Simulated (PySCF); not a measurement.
Computed with PBE-D3(BJ)/def2-TZVP // B3LYP-D3(BJ)/def2-TZVP (PySCF). Isolated molecules, 0 K electronic values unless said otherwise. One relaxed conformer stands for a flexible species; it need not be the lowest. Excitations are Tamm–Dancoff values on a coarser integration grid. The basis has no diffuse functions, so Rydberg states are missing or too high.

Reference species (SMILES): `CB(C)B` (neutral, multiplicity 1).

The HOMO is -6.35 eV, the S1–T1 gap (TDA) is 0.76 eV and the LUMO is -2.45 eV. The S1 oscillator strength is 0.012.

Changed species: `BBCC`.

What does the change do to the HOMO, S1–T1 gap (TDA), LUMO and S1 oscillator strength?

the HOMO falls by 0.30 eV, to -6.65 eV; the S1–T1 gap (TDA) rises by 0.02 eV, to 0.78 eV; the LUMO falls by 0.10 eV, to -2.55 eV; the S1 oscillator strength is nearly the same.
